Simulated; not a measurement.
Species: No101+. Configuration: 1s1. Method: scalar-relativistic Kohn-Sham, HCTH/407, spin-unpolarised, spherical densities, point nucleus; without spin polarisation the odd electron is poorly described; computed with a radial shooting solver on a logarithmic mesh with Libxc functionals.

Radial electron density D(r) = 4 pi r^2 rho(r):

r (bohr),D(r) (e/bohr)
0.0006118,9.373
0.0007065,11.14
0.000816,13.20
0.0009499,15.74
0.001097,18.51
0.001267,21.66
0.001463,25.22
0.00169,29.19
0.001952,33.54
0.002254,38.21
0.002603,43.13
0.00303,48.43
0.0035,53.34
0.004042,57.88
0.004668,61.75
0.00539,64.58
0.006225,66.03
0.00719,65.75
0.008303,63.51
0.009666,58.93
0.01116,52.65
0.01289,44.86
0.01489,36.20
0.0172,27.43
0.01986,19.33
0.02293,12.52
0.02649,7.363
0.03083,3.723
0.03561,1.707
0.04113,0.6735
0.0475,0.2233

D(r) has 1 maximum, at r = 0.00653 bohr.

Cost: the run behind this needed 0.03 s of wall time on one thread (processor not recorded).
